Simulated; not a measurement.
`O=C=NP` + `[NH2][ZnH]` → `P[NH][ZnH]` + `N=C=O` at 500 K and 1 bar (ligand exchange at a P–N bond).

Computed with an electronic-structure code on PBE0-D4/def2-TZVP structures; ΔE is electronic, products minus reactants. CCSD(T)/CBS is the MP2 limit (def2-TZVPP, def2-QZVPP) plus CCSD(T) − MP2 in def2-TZVPP, frozen cores. This one scheme is used for every species. Scalar relativity is left out up to krypton. One conformer a species, not always the lowest.

```csv
species,CCSD(T)/CBS energy (Eh),H − E (kJ/mol),S (J/(mol·K))
`O=C=NP`,-510.05485,112.9,338.9
`[NH2][ZnH]`,-1834.88092,106.3,294.3
`P[NH][ZnH]`,-2176.41496,140.0,359.7
`N=C=O`,-168.51995,77.7,264.2
```

H − E and S are ideal-gas, rigid-rotor, harmonic terms from PBE0-D4/def2-TZVP, for one conformer and one mirror image of each species. 1 Eh = 2625.50 kJ/mol, R = 8.31446 J/(mol·K).

**Question.** By hand: ΔE, ΔH, ΔS and ΔG.

**Answer.** ΔE = (-2176.41496) + (-168.51995) − (-510.05485) − (-1834.88092) = 0.00086 Eh = 2.3 kJ/mol. Δ(H − E) = 140.0 + 77.7 − 112.9 − 106.3 = -1.5, so ΔH = 0.8 kJ/mol. ΔS = 359.7 + 264.2 − 338.9 − 294.3 = -9.3 J/(mol·K). ΔG = 0.8 − 500 × (-9.3)/1000 = 5.5 kJ/mol.

**Question.** By hand: the equilibrium constant, and the temperature at which ΔG would vanish if ΔH and ΔS stayed fixed.

**Answer.** log₁₀ K = −ΔG/(RT ln 10) = -0.6. ΔH and −TΔS have one sign here, so there is no such temperature.

TΔS isn't small against ΔH here. The sign of ΔG lies within the doubt. A doubt of 5 kJ/mol in ΔE shifts log₁₀ K by 0.5 here. Other conformers and mirror images would add mixing entropy, several J/(mol·K) or more a flexible species. These are equilibria of isolated gas molecules and say nothing of rates. Largest T1 diagnostic: 0.018 (customary marks: 0.02 for closed shells, 0.045 for open ones).

ΔS is within the doubt of such terms, so its sign, and with it that verdict, could turn.

Wall times of runs on species here (4 to 7 atoms): PBE0-D4/def2-TZVPP single point (4 runs), 1.1 to 3.5 s each; MP2/def2-QZVPP single point, 9.5 s; CCSD(T)/def2-TZVPP single point (2 runs), 3.2 to 27 s each; PBE0-D4/def2-TZVP relaxation (4 runs), 9 to 23 s each; CCSD(T)/def2-QZVPP single point, 28 s; PBE0-D4/def2-TZVP vibrational analysis (4 runs), 16 to 95 s each. They ran on 2 threads of Arm Neoverse V1 (where recorded). Some hosts were shared, so the times are rough. The program was a development build.
